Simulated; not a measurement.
# Nudged elastic band run: CH$_{10}$BNOSi$_{2}$

The input (input.yaml):

```yaml
crystal:
  periodic: [false, false, false]
  atoms:
    - { symbol: B, position_ang: [2.219606, -0.497087, -1.22118] }
    - { symbol: O, position_ang: [1.152298, 0.257688, -0.952624] }
    - { symbol: Si, position_ang: [-0.32835, 0.132583, -0.148799] }
    - { symbol: C, position_ang: [-0.68018, -1.666327, 0.201168] }
    - { symbol: "N", position_ang: [-1.605913, 0.761053, -1.101068] }
    - { symbol: Si, position_ang: [-0.097562, 1.47732, 1.757198] }
    - { symbol: H, position_ang: [3.126538, -0.017627, -1.849674] }
    - { symbol: H, position_ang: [2.276141, -1.642752, -0.842179] }
    - { symbol: H, position_ang: [0.119917, -2.124672, 0.78798] }
    - { symbol: H, position_ang: [-0.768955, -2.232259, -0.732348] }
    - { symbol: H, position_ang: [-1.61773, -1.772461, 0.753547] }
    - { symbol: H, position_ang: [-1.664439, 1.744989, -1.305744] }
    - { symbol: H, position_ang: [-2.015835, 0.214958, -1.841965] }
    - { symbol: H, position_ang: [1.133711, 1.122862, 2.506778] }
    - { symbol: H, position_ang: [-0.012121, 2.90774, 1.36786] }
    - { symbol: H, position_ang: [-1.259927, 1.311091, 2.665251] }
basis:
  gaussian: { orbitals: def2-SVP }
hamiltonian:
  xc: { name: BHLYP }
neb:
  order_check: false
  images: 7
  f_tol: 0.05
  max_iterations: 27
  final_atoms:
    - { symbol: B, position_ang: [2.17175345, -0.19594019, -1.44356586] }
    - { symbol: O, position_ang: [1.35697726, -0.44123154, -0.41515286] }
    - { symbol: Si, position_ang: [-0.24038598, -0.10085428, 0.01794483] }
    - { symbol: C, position_ang: [-1.00284175, -1.75003786, 0.42640727] }
    - { symbol: "N", position_ang: [-1.15425161, 0.64381448, -1.22716585] }
    - { symbol: Si, position_ang: [-0.08688425, 1.39122664, 1.81985908] }
    - { symbol: H, position_ang: [1.78317798, 0.42534738, -2.40348677] }
    - { symbol: H, position_ang: [3.30223895, -0.60485524, -1.39546862] }
    - { symbol: H, position_ang: [-0.4033002, -2.28213569, 1.16955822] }
    - { symbol: H, position_ang: [-1.05124483, -2.37756988, -0.4700382] }
    - { symbol: H, position_ang: [-2.01743291, -1.63212024, 0.81596963] }
    - { symbol: H, position_ang: [-0.99699828, 1.60013879, -1.49862428] }
    - { symbol: H, position_ang: [-1.52428815, 0.10830709, -1.99610943] }
    - { symbol: H, position_ang: [0.87365007, 0.90309715, 2.83935356] }
    - { symbol: H, position_ang: [0.37711223, 2.71783366, 1.33680875] }
    - { symbol: H, position_ang: [-1.41008299, 1.57207873, 2.46791153] }
  initial_path:
    images:
      - { positions_ang: [[2.219606, -0.497087, -1.22118], [1.152298, 0.257688, -0.952624], [-0.32835, 0.132583, -0.148799], [-0.68018, -1.666327, 0.201168], [-1.605913, 0.761053, -1.101068], [-0.097562, 1.47732, 1.757198], [3.126538, -0.017627, -1.849674], [2.276141, -1.642752, -0.842179], [0.119917, -2.124672, 0.78798], [-0.768955, -2.232259, -0.732348], [-1.61773, -1.772461, 0.753547], [-1.664439, 1.744989, -1.305744], [-2.015835, 0.214958, -1.841965], [1.133711, 1.122862, 2.506778], [-0.012121, 2.90774, 1.36786], [-1.259927, 1.311091, 2.665251]] }
      - { positions_ang: [[2.13535798, -0.50247445, -1.31895739], [1.27915127, 0.25410931, -0.80451184], [-0.25743085, 0.13875371, -0.10382801], [-0.61919528, -1.64855615, 0.25734891], [-1.45866212, 0.76673167, -1.15419744], [-0.16498669, 1.46119669, 1.78401776], [2.79074907, 0.01375853, -2.04872181], [2.24202209, -1.63392084, -1.03743722], [0.12500442, -2.09008213, 0.91195392], [-0.67512797, -2.23305802, -0.66204147], [-1.60804137, -1.73558362, 0.76051546], [-1.35773966, 1.68630758, -1.43498147], [-2.01129043, 0.23607556, -1.7164843], [0.95569585, 1.0644749, 2.62825602], [-0.00735377, 2.8746214, 1.42314022], [-1.39095355, 1.32474486, 2.56012967]] }
      - { positions_ang: [[2.05110995, -0.50786191, -1.41673478], [1.40600454, 0.25053061, -0.65639967], [-0.1865117, 0.14492443, -0.05885702], [-0.55821056, -1.6307853, 0.31352982], [-1.31141124, 0.77241035, -1.20732688], [-0.23241138, 1.44507337, 1.81083751], [2.45496015, 0.04514407, -2.24776963], [2.20790318, -1.62508969, -1.23269544], [0.13009184, -2.05549225, 1.03592784], [-0.58130093, -2.23385704, -0.59173494], [-1.59835273, -1.69870623, 0.76748391], [-1.05104031, 1.62762615, -1.56421894], [-2.00674585, 0.25719312, -1.59100361], [0.77768071, 1.00608781, 2.74973403], [-0.00258654, 2.8415028, 1.47842045], [-1.5219801, 1.33839871, 2.45500835]] }
      - { positions_ang: [[1.96686193, -0.51324936, -1.51451216], [1.53285781, 0.24695192, -0.50828751], [-0.11559256, 0.15109514, -0.01388604], [-0.49722584, -1.61301445, 0.36971073], [-1.16416037, 0.77808902, -1.26045632], [-0.29983607, 1.42895006, 1.83765727], [2.11917122, 0.0765296, -2.44681744], [2.17378426, -1.61625853, -1.42795366], [0.13517926, -2.02090238, 1.15990175], [-0.4874739, -2.23465606, -0.52142841], [-1.5886641, -1.66182885, 0.77445237], [-0.74434097, 1.56894473, -1.6934564], [-2.00220128, 0.27831068, -1.46552291], [0.59966556, 0.94770071, 2.87121205], [0.00218069, 2.8083842, 1.53370067], [-1.65300665, 1.35205257, 2.34988702]] }
      - { positions_ang: [[1.88261391, -0.51863681, -1.61228955], [1.65971108, 0.24337323, -0.36017535], [-0.04467341, 0.15726585, 0.03108495], [-0.43624112, -1.5952436, 0.42589164], [-1.01690949, 0.78376769, -1.31358576], [-0.36726076, 1.41282675, 1.86447703], [1.78338229, 0.10791514, -2.64586525], [2.13966535, -1.60742738, -1.62321188], [0.14026668, -1.98631251, 1.28387567], [-0.39364686, -2.23545509, -0.45112188], [-1.57897547, -1.62495146, 0.78142083], [-0.43764162, 1.5102633, -1.82269387], [-1.99765671, 0.29942824, -1.34004222], [0.42165042, 0.88931362, 2.99269006], [0.00694792, 2.7752656, 1.58898089], [-1.7840332, 1.36570643, 2.24476569]] }
      - { positions_ang: [[1.95489879, -0.43796266, -1.57010863], [1.58402762, 0.07222203, -0.37391973], [-0.09360155, 0.09273582, 0.02779992], [-0.57789128, -1.63394216, 0.42602055], [-1.05124502, 0.74877939, -1.29198078], [-0.29716664, 1.40742672, 1.85332254], [1.78333121, 0.1872732, -2.58527063], [2.43030875, -1.35678434, -1.56627607], [0.00437496, -2.06026831, 1.25529631], [-0.55804635, -2.27098378, -0.45585096], [-1.68858983, -1.62674366, 0.79005803], [-0.57748079, 1.53273218, -1.74167647], [-1.87931457, 0.25164796, -1.50405902], [0.53465033, 0.8927595, 2.95435594], [0.099489, 2.76090761, 1.52593786], [-1.69054565, 1.4172995, 2.30055215]] }
      - { positions_ang: [[2.02718368, -0.3572885, -1.52792771], [1.50834417, -0.09892916, -0.3876641], [-0.14252969, 0.02820579, 0.02451489], [-0.71954144, -1.67264073, 0.42614946], [-1.08558055, 0.71379108, -1.2703758], [-0.22707251, 1.40202669, 1.84216805], [1.78328014, 0.26663126, -2.52467601], [2.72095215, -1.10614131, -1.50934025], [-0.13151676, -2.1342241, 1.22671694], [-0.72244584, -2.30651248, -0.46058004], [-1.79820419, -1.62853585, 0.79869523], [-0.71731995, 1.55520105, -1.66065908], [-1.76097243, 0.20386767, -1.66807582], [0.64765024, 0.89620538, 2.91602181], [0.19203008, 2.74654963, 1.46289482], [-1.59705809, 1.46889258, 2.35633861]] }
      - { positions_ang: [[2.09946857, -0.27661435, -1.48574678], [1.43266072, -0.27008035, -0.40140848], [-0.19145784, -0.03632425, 0.02122986], [-0.86119159, -1.7113393, 0.42627837], [-1.11991608, 0.67880278, -1.24877083], [-0.15697838, 1.39662666, 1.83101357], [1.78322906, 0.34598932, -2.46408139], [3.01159555, -0.85549827, -1.45240444], [-0.26740848, -2.2081799, 1.19813758], [-0.88684534, -2.34204118, -0.46530912], [-1.90781855, -1.63032804, 0.80733243], [-0.85715912, 1.57766992, -1.57964168], [-1.64263029, 0.15608738, -1.83209262], [0.76065016, 0.89965126, 2.87768768], [0.28457115, 2.73219164, 1.39985179], [-1.50357054, 1.52048566, 2.41212507]] }
      - { positions_ang: [[2.17175345, -0.19594019, -1.44356586], [1.35697726, -0.44123154, -0.41515286], [-0.24038598, -0.10085428, 0.01794483], [-1.00284175, -1.75003786, 0.42640727], [-1.15425161, 0.64381448, -1.22716585], [-0.08688425, 1.39122664, 1.81985908], [1.78317798, 0.42534738, -2.40348677], [3.30223895, -0.60485524, -1.39546862], [-0.4033002, -2.28213569, 1.16955822], [-1.05124483, -2.37756988, -0.4700382], [-2.01743291, -1.63212024, 0.81596963], [-0.99699828, 1.60013879, -1.49862428], [-1.52428815, 0.10830709, -1.99610943], [0.87365007, 0.90309715, 2.83935356], [0.37711223, 2.71783366, 1.33680875], [-1.41008299, 1.57207873, 2.46791153]] }
```

Command:

```bash
$ dft run input.yaml --threads 2 --pin off --max-ram 3072MiB --backend cpu --events-out ev --progress --plain --runs-dir out
```

Output, in part (warnings, iteration lines):

```
NEB end point (image 0): max|allowed force component| = 1.029e-2 eV/Å (the criterion of neb.relax_end_points is 1.000e-2)
NEB end point (image 8): max|allowed force component| = 1.201e-2 eV/Å (the criterion of neb.relax_end_points is 1.000e-2)
NEB iter   1: max|band force component| = 5.671e0 eV/Å  barrier→ = 2.0816 eV  barrier← = 2.1061 eV  Δτ_max = 0.2000 Å  (248 SCF iters)
NEB iter   2: max|band force component| = 1.995e0 eV/Å  barrier→ = 0.7592 eV  barrier← = 0.7837 eV  Δτ_max = 0.2000 Å  (217 SCF iters)
NEB iter   3: max|band force component| = 2.122e0 eV/Å  barrier→ = 0.6202 eV  barrier← = 0.6447 eV  Δτ_max = 0.1004 Å  (218 SCF iters)
NEB iter   4: max|band force component| = 7.057e-1 eV/Å  barrier→ = 0.3600 eV  barrier← = 0.3845 eV  Δτ_max = 0.1189 Å  (217 SCF iters)
NEB iter   5: max|band force component| = 3.986e-1 eV/Å  barrier→ = 0.3030 eV  barrier← = 0.3275 eV  CI = image 4  Δτ_max = 0.1993 Å  (219 SCF iters)
NEB iter   6: max|band force component| = 3.900e-1 eV/Å  barrier→ = 0.2825 eV  barrier← = 0.3070 eV  CI = image 4  Δτ_max = 0.1852 Å  (219 SCF iters)
NEB iter   7: max|band force component| = 3.423e-1 eV/Å  barrier→ = 0.2325 eV  barrier← = 0.2570 eV  CI = image 4  Δτ_max = 0.1663 Å  (219 SCF iters)
NEB iter   8: max|band force component| = 2.204e-1 eV/Å  barrier→ = 0.1909 eV  barrier← = 0.2154 eV  CI = image 4  Δτ_max = 0.1731 Å  (221 SCF iters)
NEB iter   9: max|band force component| = 2.215e-1 eV/Å  barrier→ = 0.1613 eV  barrier← = 0.1858 eV  CI = image 4  Δτ_max = 0.0873 Å  (214 SCF iters)
NEB iter  10: max|band force component| = 2.151e-1 eV/Å  barrier→ = 0.1473 eV  barrier← = 0.1718 eV  CI = image 4  Δτ_max = 0.0872 Å  (211 SCF iters)
NEB iter  11: max|band force component| = 9.199e-1 eV/Å  barrier→ = 0.1371 eV  barrier← = 0.1616 eV  CI = image 4  Δτ_max = 0.0435 Å  (217 SCF iters)
NEB iter  12: max|band force component| = 2.487e-1 eV/Å  barrier→ = 0.1303 eV  barrier← = 0.1548 eV  CI = image 4  Δτ_max = 0.0869 Å  (222 SCF iters)
NEB iter  13: max|band force component| = 1.440e-1 eV/Å  barrier→ = 0.1185 eV  barrier← = 0.1430 eV  CI = image 4  Δτ_max = 0.0870 Å  (216 SCF iters)
NEB iter  14: max|band force component| = 1.780e-1 eV/Å  barrier→ = 0.1087 eV  barrier← = 0.1333 eV  CI = image 4  Δτ_max = 0.0435 Å  (212 SCF iters)
NEB iter  15: max|band force component| = 1.391e-1 eV/Å  barrier→ = 0.1012 eV  barrier← = 0.1257 eV  CI = image 4  Δτ_max = 0.0435 Å  (218 SCF iters)
NEB iter  16: max|band force component| = 1.356e-1 eV/Å  barrier→ = 0.0940 eV  barrier← = 0.1186 eV  CI = image 4  Δτ_max = 0.0434 Å  (218 SCF iters)
NEB iter  17: max|band force component| = 1.280e-1 eV/Å  barrier→ = 0.0871 eV  barrier← = 0.1116 eV  CI = image 4  Δτ_max = 0.0435 Å  (218 SCF iters)
NEB iter  18: max|band force component| = 5.159e-1 eV/Å  barrier→ = 0.0804 eV  barrier← = 0.1049 eV  CI = image 4  Δτ_max = 0.0217 Å  (218 SCF iters)
NEB iter  19: max|band force component| = 2.328e-1 eV/Å  barrier→ = 0.0777 eV  barrier← = 0.1023 eV  CI = image 4  Δτ_max = 0.0435 Å  (230 SCF iters)
NEB iter  20: max|band force component| = 1.013e-1 eV/Å  barrier→ = 0.0719 eV  barrier← = 0.0965 eV  CI = image 4  Δτ_max = 0.0872 Å  (226 SCF iters)
NEB iter  21: max|band force component| = 3.347e-1 eV/Å  barrier→ = 0.0703 eV  barrier← = 0.0948 eV  CI = image 5  Δτ_max = 0.0437 Å  (215 SCF iters)
NEB iter  22: max|band force component| = 1.044e-1 eV/Å  barrier→ = 0.0708 eV  barrier← = 0.0953 eV  CI = image 5  Δτ_max = 0.0875 Å  (224 SCF iters)
NEB iter  23: max|band force component| = 9.791e-2 eV/Å  barrier→ = 0.0723 eV  barrier← = 0.0968 eV  CI = image 5  Δτ_max = 0.0747 Å  (218 SCF iters)
NEB iter  24: max|band force component| = 7.725e-2 eV/Å  barrier→ = 0.0716 eV  barrier← = 0.0961 eV  CI = image 5  Δτ_max = 0.0763 Å  (205 SCF iters)
NEB iter  25: max|band force component| = 2.803e-1 eV/Å  barrier→ = 0.0710 eV  barrier← = 0.0955 eV  CI = image 5  Δτ_max = 0.0382 Å  (220 SCF iters)
NEB iter  26: max|band force component| = 3.670e-1 eV/Å  barrier→ = 0.0730 eV  barrier← = 0.0975 eV  CI = image 5  Δτ_max = 0.0191 Å  (218 SCF iters)
NEB iter  27: max|band force component| = 1.153e-1 eV/Å  barrier→ = 0.0704 eV  barrier← = 0.0949 eV  CI = image 5  Δτ_max = 0.0381 Å  (215 SCF iters)
Error: NEB band did not converge after 27 iterations: max|band force component| = 1.15e-1 eV/Å (threshold 5.0e-2); raise `neb.max_iterations` in a new run, which can start from the last band evaluated (`neb.initial_path`, with `crystal.atoms` and `neb.final_atoms` set to its first and last images), …
```

It did not converge within its limit. The band didn't meet its force threshold, so its energies are provisional: the largest band force was still 0.12 eV/Å, and over the last iterations the top stayed at 0.07 eV.

Final band (atoms are numbered from 1 in the order of the input):

| image | path coordinate (Å) | energy (kJ/mol) | height of N5 over the plane of its neighbours (Å) |
| --- | --- | --- | --- |
| 0 | 0.00 | 0.0 | 0.18 |
| 1 | 0.35 | 0.5 | 0.19 |
| 2 | 0.71 | 1.9 | 0.20 |
| 3 | 1.07 | 4.3 | 0.21 |
| 4 | 1.42 | 6.3 | 0.21 |
| 5 | 1.78 | 6.8 | 0.18 |
| 6 | 2.42 | 3.7 | 0.11 |
| 7 | 3.06 | -0.9 | 0.12 |
| 8 | 3.70 | -2.4 | 0.17 |

Time of the run: 18 min on 2 threads of Arm Neoverse V1 (shared host), peak memory 0.41 GiB.
